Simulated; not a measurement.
Problem. Calculated with a radial shooting solver on a logarithmic mesh with Libxc functionals: scalar-relativistic Kohn-Sham, exchange-only LDA, spin-polarised, spherical densities, finite nucleus; Fermi nuclear charge, rms radius of each element as measured or else 0.836 A^(1/3) + 0.57 fm. Response by self-consistent Sternheimer equations with the Hartree and adiabatic exchange-only LDA kernel, the relativistic mass of each level held fixed and spin-orbit coupling left out. For heavy and open-shell atoms this level of theory can miss by tens of per cent. Rank K+, Zn, Sb3+, Rn (NIST ground configurations) by static dipole polarisability, largest first.

Solution. Zn 39.14, Rn 38.18, Sb3+ 10.14, K+ 5.918 bohr^3.

Cost: 4 timed runs behind this needed 0.49 to 2.1 s of wall time each, on one thread (processor not recorded).
